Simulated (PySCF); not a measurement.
Changes within a family of molecules, several properties at once.

PySCF, CAM-B3LYP/def2-SVPD, density fitting, gas phase; each molecule at its own PBE0-D3(BJ)/def2-SVP geometry, one conformer. Singlet excitations by full TDDFT with frozen cores and triplets by Tamm–Dancoff TDDFT. 

Reference: `[CH3][Sn]([F])([F])[F]`, with HOMO energy -11.80 eV, LUMO energy -1.24 eV, lowest singlet excitation 7.48 eV, lowest triplet excitation 6.00 eV, mean polarisability 47.3 au and dipole moment 5.04 D.

Changes against it:

```tsv
molecule	Δ HOMO energy (eV)	Δ LUMO energy (eV)	Δ lowest singlet excitation (eV)	Δ lowest triplet excitation (eV)	Δ mean polarisability (au)	Δ dipole moment (D)
C[O][Sn]([CH3])([O]C)[O]C	+2.68	+1.30	-1.62	-0.64	+50.9	-4.67
[CH3][Sn]([N]=C=O)([N]=C=O)[N]=C=O	+1.60	+0.76	-1.18	-0.13	+59.4	+0.83
C[NH][Sn]([CH3])([NH]C)[NH]C	+4.39	+1.90	-2.35	-1.33	+66.9	-3.92
[CH3][Sn]([I])([I])[I]	+2.95	-0.83	-3.67	-2.53	+118.5	-2.73
C[CH2][Sn]([CH3])([CH2]C)[CH2]C	+3.42	+2.12	-0.85	+0.27	+80.0	-4.78
```

Rows whose labels were lost:

```
row  Δ HOMO energy (eV)  Δ LUMO energy (eV)  Δ lowest singlet excitation (eV)  Δ lowest triplet excitation (eV)  Δ mean polarisability (au)  Δ dipole moment (D)
  P               +3.19               +1.72                             -1.27                             -0.52                      +107.0                -4.30
  Q               +2.02               -0.39                             -2.55                             -1.44                       +71.6                -1.89
  R               +3.09               +1.94                             -1.46                             -1.75                       +76.6                -4.89
```

Task: Which row belongs to which of `[CH3][Sn]([SiH3])([SiH3])[SiH3]`, `C=[CH][Sn]([CH3])([CH]=C)[CH]=C` and `[CH3][Sn]([Br])([Br])[Br]`?

Result: P = `[CH3][Sn]([SiH3])([SiH3])[SiH3]`, Q = `[CH3][Sn]([Br])([Br])[Br]` and R = `C=[CH][Sn]([CH3])([CH]=C)[CH]=C`. P and Q are told apart most clearly by the mean polarisability (+107.0 against +71.6 au); P and R are told apart most clearly by the mean polarisability (+107.0 against +76.6 au); Q and R are told apart most clearly by the LUMO energy (-0.39 against +1.94 eV).

Task: Which row has the smallest HOMO–LUMO gap and which the largest, and does the HOMO or the LUMO shift more there?

Result: Smallest, counted from the reference: `[CH3][Sn]([I])([I])[I]`, -3.78 eV (HOMO +2.95, LUMO -0.83), the larger shift being that of the HOMO. Largest: `[CH3][Sn]([N]=C=O)([N]=C=O)[N]=C=O`, -0.84 eV (HOMO +1.60, LUMO +0.76), the larger shift being that of the HOMO. The gap of the reference itself lies above all of them.

Task: Fit a straight line for the change of the lowest triplet excitation against that of the lowest singlet excitation over the labelled rows, and test it on P, Q and R.

Result: Over the 5 labelled rows the slope is 0.982 eV/eV, the intercept +1.03 eV, r = 1.00 and the standard error 0.074 eV. P: predicted -0.22, computed -0.52 eV; Q: predicted -1.48, computed -1.44 eV; R: predicted -0.41, computed -1.75 eV. The mean miss is 0.56 eV, against 0.6 eV for guessing the labelled rows' mean: the line helps only a little.

Time and hardware: 9 timed runs behind this (TDDFT CAM-B3LYP/def2-SVPD; inputs of 8 to 26 atoms) took 2 to 21 min of wall time each (median 4.8 min), on one thread of AMD EPYC or Intel Xeon at 2.5 GHz (where recorded). Some hosts were shared, so the times are rough.
